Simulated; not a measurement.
The numbers below are computed, except where a source is named.
Charge is removed step by step from the 4d down level of the polonium ion Po36+, starting from [Kr] 4d(up 5, down 5) 4f2. Code: a radial shooting solver on a logarithmic mesh with Libxc functionals. Model: scalar-relativistic Kohn-Sham, PBE, spin-polarised, spherical densities, finite nucleus; open shells are filled with parallel spins first (spin-orbit coupling, left out, can overturn this in heavy ions); Fermi nuclear charge, rms radius 5.5628 fm.

| removed (e) | E - E(0) (eV) | eigenvalue (eV) | E minus straight line (eV) |
|---|---|---|---|
| 0 | 0.000 | -1723.3 | 0.000 |
| 0.25 | 432.38 | -1738.1 | -5.549 |
| 0.5 | 868.46 | -1752.9 | -7.403 |
| 0.75 | 1308.2 | -1767.7 | -5.556 |
| 1 | 1751.7 | -1782.6 | 0.000 |

Removing the whole electron costs 1751.7 eV by Delta-SCF, against 1723.3 eV from minus the eigenvalue at the starting occupation. Slater's transition state (half an electron removed) gives 1752.9 eV. Integrating minus the eigenvalue over the occupation (Janak's theorem) gives 1752.9 eV. In this scalar-relativistic scheme the density is built from large components alone, so the theorem holds only approximately. The mean slope of the eigenvalue, de/dn, is 59.2 eV per electron.

Time and hardware: 5 timed runs behind this took 0.2 to 0.21 s of wall time each (median 0.21 s), on one thread (processor not recorded).
